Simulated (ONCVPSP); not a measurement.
PBE ONCV dataset for No, scalar-relativistic all-electron reference.

- Element: nobelium (No)
- Generator: ONCVPSP 4.0.1
- Type: optimised norm-conserving Vanderbilt (ONCV)
- Functional: PBE
- Relativity: scalar-relativistic
- Frozen core: [Xe] 4f14 5d10
- Valence charge: 24
- Reference configuration: 5f14 6s2 6p6 7s1.5 7p0.5
- Partial waves: 6s+7s: rc 2.20 bohr, ncon 3, nbas 7, qcut 6.1 1/bohr, 2 projectors; 6p+7p: rc 2.05 bohr, ncon 4, nbas 7, qcut 5.3 1/bohr, 2 projectors; d scattering state at 0.23 Ha: rc 1.75 bohr, ncon 4, nbas 9, qcut 4.6 1/bohr, 2 projectors, debl 2.1 Ha; 5f: rc 1.40 bohr, ncon 4, nbas 8, qcut 12.5 1/bohr, 2 projectors, debl 1 Ha
- Local potential: polynomial inside 0.95 bohr (lpopt 1, dvloc0 3 Ha)
- Core correction: polynomial model core, fcfact 0.25

In the d channel the program set the typed energies aside and used 0.050, 2.150 Ha.

All-electron outer shells of the reference configuration (PBE, scalar-relativistic, ld1.x):

```json
{"shell": "5d", "level (eV)": "-147.58", "outermost node (bohr)": "0.36", "outermost maximum (bohr)": "0.65"}
{"shell": "6s", "level (eV)": "-65.11", "outermost node (bohr)": "0.64", "outermost maximum (bohr)": "1.09"}
{"shell": "6p", "level (eV)": "-26.70", "outermost node (bohr)": "0.73", "outermost maximum (bohr)": "1.35"}
{"shell": "5f", "level (eV)": "-6.86", "outermost node (bohr)": "0.36", "outermost maximum (bohr)": "0.79"}
{"shell": "7s", "level (eV)": "-4.80", "outermost node (bohr)": "1.45", "outermost maximum (bohr)": "3.04"}
{"shell": "7p", "level (eV)": "-1.25", "outermost node (bohr)": "1.94", "outermost maximum (bohr)": "4.89"}
```

Problem. Does the generator finish with these settings?

Solution. Yes, a potential is produced and its reference levels are reproduced.

Problem. Estimate the cutoffs (Ha) at which the residual kinetic energy of the hardest occupied pseudo-wave falls to 1 and 0.1 mHa per electron.

Solution. 62 Ha and 69 Ha.

Problem. Does the potential have ghost states?

Solution. Ghosts flagged at negative energy: s at -117.4 eV; GHOST(+) flagged for p at 31.0 eV, d at 137.1 eV. A true bound ghost makes a file unfit for plane-wave use.

Problem. Which valence shell sets the plane-wave cutoff?

Solution. 5f: 62 Ha for 1 mHa per electron, against 11 Ha for 6s.

Problem. Tests: 5f14 6s2 6p6 7s2 7p0; 5f14 6s2 6p6 7s1 7p0; 5f14 6s2 6p6 7s0 7p0; 5f13 6s2 6p6 6d1 7s2 7p0. Which has the largest error in its energy relative to the reference configuration, and how large is it?

Solution. 5f13 6s2 6p6 6d1 7s2 7p0, with +72 meV (all-electron minus pseudo) on +5.98 eV.

Timing: the ONCVPSP run behind this needed 7.6 s of wall time on one thread (processor not recorded).
